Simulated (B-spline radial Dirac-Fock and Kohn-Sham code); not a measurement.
# K-line shifts caused by a second vacancy in Ac¹³⁺

System: the Ac¹³⁺ ion, [Xe] 4f14 5d8.

The computed values come from a radial atomic solver: ΔSCF Dirac-Fock with Breit, self-energy and vacuum polarisation, finite nucleus, configuration average. Each two-hole energy is an average over J within one jj subconfiguration, not an observable level; in light atoms, where LS coupling holds, the j-resolved values are not observed lines, and for a K spectator the Kα1 hypersatellite is nearly forbidden. Correlation and solid-state effects are left out.

Lines without a spectator: Kα2 (K-L2) 87671.6 eV, Kα1 (K-L3) 90883.7 eV, Kβ3 (K-M2) 102093.9 eV, Kβ1 (K-M3) 102834.4 eV. Shifts in eV with one spectator hole (a dash: not computed, or left out as unreliable):

```csv
spectator hole,Kα2,Kα1,Kβ3,Kβ1
K (1s),+1321.7,+1474.4,+1727.2,+1763.9
L2 (2p1/2),+183.3,+262.4,–,+460.6
L3 (2p3/2),+109.7,+131.3,+297.5,–
M2 (3p1/2),–,+44.7,+77.5,+92.8
M3 (3p3/2),+18.36,–,+56.2,+58.8
```
